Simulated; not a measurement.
Species: Rn+. Configuration: [Hg] 6p5.

Calculated with a radial shooting solver on a logarithmic mesh with Libxc functionals: Dirac Kohn-Sham, BP86, spin-unpolarised, spherical densities, point nucleus; open shells are shared between the two j in proportion to 2j + 1.

Energy parts (eV):
| part | energy |
|---|---|
| total | -642826.45 |
| kinetic | 763123.78 |
| electron-nucleus | -1638333.97 |
| Hartree | 243993.93 |
| exchange-correlation | -11610.18 |

Orbitals (lengths in bohr, moments of r in powers of bohr; r(max) is where P^2 peaks):
orbital     occ.  eigenvalue (eV)      <r>    r(max)       <r^4>
1s1/2          2        -98475.80  0.01503  0.009112   2.778e-07
2s1/2          2        -17921.19  0.06248   0.05362  0.00003898
2p1/2          2        -17238.85  0.05102   0.03889  0.00002273
2p3/2          4        -14486.19  0.06045   0.04707  0.00003891
3s1/2          2        -4401.453   0.1625    0.1510    0.001397
3p1/2          2        -4092.788   0.1532    0.1403    0.001201
3p3/2          4        -3470.210   0.1703    0.1567    0.001779
3d3/2          4        -2970.852   0.1475    0.1212    0.001149
3d5/2          6        -2840.593   0.1526    0.1257    0.001290
4s1/2          2        -1056.286   0.3564    0.3379     0.02962
4p1/2          2        -920.4006   0.3563    0.3347     0.03080
4p3/2          4        -763.9176   0.3915    0.3674     0.04452
4d3/2          4        -544.5526   0.3924    0.3569     0.04928
4d5/2          6        -515.4186   0.4034    0.3666     0.05480
4f5/2          6        -229.1693   0.4044    0.3186     0.07013
4f7/2          8        -222.1283   0.4102    0.3230     0.07408
5s1/2          2        -210.3039   0.7693    0.7205      0.6227
5p1/2          2        -161.1175   0.8113    0.7489      0.7959
5p3/2          4        -128.3847   0.8954    0.8227       1.185
5d3/2          4         -58.0559    1.057    0.9206       2.592
5d5/2          6         -53.6284    1.091    0.9475       2.966
6s1/2          2         -30.7473    1.840     1.641       21.33
6p1/2    1.66667         -18.9709    2.149     1.858       42.11
6p3/2    3.33333         -15.0026    2.433     2.094       69.38

The highest occupied level is 6p3/2 at -15.003 eV. The density falls to 0.001 e/bohr^3 at r = 4.27 bohr. For comparison, the ionisation energy in NIST's Atomic Spectra Database is 19.0 eV (theoretical). In exact Kohn-Sham theory the highest level is minus the ionisation energy, but local and semilocal functionals leave it too shallow, through self-interaction and a potential that decays too fast; potentials with the right tail come closer.

Beside tabulated values, note that spin-unpolarised runs miss the spin-polarisation part of the exchange energy of open shells.

Run time: the calculation behind this took 0.16 s on one thread (processor not recorded).
